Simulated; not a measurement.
The same ligand exchange along the group B, Al, Ga, In.

Computed with an electronic-structure code on PBE0-D4/def2-TZVP structures; ΔE is electronic, products minus reactants. CCSD(T)/CBS adds triple-zeta CCSD(T) − MP2 to the extrapolated MP2 energy (def2 sets, frozen cores). This one scheme is used for every species. Functionals use def2-TZVPP. B3LYP here is the variant with VWN-RPA as its local correlation; programs differ in this. def2 core potentials past Kr. For Ga, In outer-core shells are correlated without core-valence functions, which leaves a few kJ/mol of doubt a bond. Scalar relativity is left out up to krypton. One conformer a species, not always the lowest.

| reaction | B3LYP-D4 (kcal/mol) | B97M-V (kcal/mol) | CCSD/CBS(def2) (kcal/mol) | RPA@PBE/def2-TZVPP (kcal/mol) | CCSD(T)/CBS(def2) (kcal/mol) |
| --- | --- | --- | --- | --- | --- |
| `N#CB(F)F` + CH₃OH → `COB(F)F` + `C#N` | -25.1 | -24.5 | -25.7 | -24.4 | -25.2 |
| `N#[C][Al]([F])[F]` + CH₃OH → `C[O][Al]([F])[F]` + `C#N` | -17.5 | -15.7 | -17.1 | -15.8 | -16.7 |
| `N#[C][Ga]([F])[F]` + CH₃OH → `C[O][Ga]([F])[F]` + `C#N` | -5.1 | -4.6 | -4.8 | -4.3 | -4.9 |
| `N#[C][In]([F])[F]` + CH₃OH → `C[O][In]([F])[F]` + `C#N` | 1.4 | 1.6 | 2.4 | 3.3 | 1.9 |

Largest T1 diagnostic: 0.017, for `C[O][In]([F])[F]`.

Wall-clock times of runs on species here (3 to 8 atoms): PBE0-D4/def2-TZVPP single point (10 runs), 0.3 to 7 s each on 2 to 4 threads; PBE0-D4/def2-TZVP vibrational analysis (10 runs), 3.6 s to 5.2 min each on 2 to 4 threads, plus one NVIDIA H100 GPU for one of the runs. The processor was AMD EPYC 7R13 (where recorded). Some hosts and some GPUs were shared, and the program was a development build.
